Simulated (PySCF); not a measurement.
PySCF was given this input:
```python
from pyscf import gto, scf, dft, solvent

mol = gto.M(
    atom='''
N    -1.625795   -0.392236    0.323894
Si    0.006783   -0.015846   -0.026678
O     0.151600    1.191189   -1.093950
O     0.875614   -1.266958   -0.558058
F     0.621242    0.481001    1.379920
H    -1.801612   -0.959299    1.136504
H    -2.214642   -0.693528   -0.434251
H    -0.266574    2.027083   -0.909866
H     1.759543   -1.129614   -0.889373
''',
    basis='6-31g',
    charge=0,
    spin=0,
    verbose=4,
)

mf = dft.RKS(mol)
mf.xc = 'pbe0'
mf = mf.PCM()
mf.with_solvent.method = 'IEF-PCM'
mf.with_solvent.eps = 35.688
mf.with_solvent.r_probe = 0.5
mf.kernel()
```

### Question
What does this run give for the number of basis functions, nuclear repulsion energy, HOMO-LUMO gap, Mulliken (on the basis functions themselves) charges in atom order?

### Answer

```yaml
number_of_basis_functions: 57
nuclear_repulsion_energy: 267.5326 Eh
HOMO-LUMO gap: 8.89 eV
Mulliken (on the basis functions themselves) charges in atom order: N1 -1.01, Si2 1.46, O3 -0.81, O4 -0.80, F5 -0.46, H6 0.37, H7 0.36, H8 0.44, H9 0.45
```
